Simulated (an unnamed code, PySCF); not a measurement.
Species: I2, net charge 0, triplet state. 
Structure (B3LYP-D3(BJ)/def2-TZVP (unnamed code) minimum search):
```
I
I 1 3.0697
```
Charge 0, spin multiplicity 3.

Total electronic energies in hartree. Correlated levels leave the core frozen; radicals and triplets are spin-unrestricted; no spin-orbit term is included. Frozen are the shells of the preceding noble gas and the d and f shells that filled before the atom's block. Past Kr the def2 sets carry scalar-relativistic core potentials. 

The RI-HF and RI-MP2 rows use a stable Hartree-Fock solution. The coupled-cluster rows are built on a different, unstable determinant that lies higher (-593.28987 in def2-QZVPPD), so they do not share a reference with the HF and MP2 rows. The program attaches cautions to coupled-cluster runs of this state: other roots.

```json
[
 {"level": "RI-HF/def2-QZVPPD", "program": "unnamed code", "energy (Eh)": "-593.30595"},
 {"level": "BLYP-D3(BJ)/def2-TZVPD", "program": "unnamed code + dftd3", "energy (Eh)": "-595.29557"},
 {"level": "M06-L/def2-TZVPD", "program": "PySCF", "energy (Eh)": "-595.73134"},
 {"level": "PW6B95-D3(BJ)/def2-TZVPD", "program": "PySCF + dftd3", "energy (Eh)": "-595.75713"},
 {"level": "RI-MP2/def2-QZVPPD", "program": "unnamed code", "energy (Eh)": "-593.58691"},
 {"level": "CCSD/def2-QZVPPD", "program": "unnamed code", "energy (Eh)": "-593.62235"},
 {"level": "CCSD(T)/def2-SVPD", "program": "unnamed code", "energy (Eh)": "-593.50482"},
 {"level": "CCSD(T)/def2-QZVPP", "program": "unnamed code", "energy (Eh)": "-593.64162"}
]
```

Totals of different functionals don't rank their quality; only differences between species are comparable.
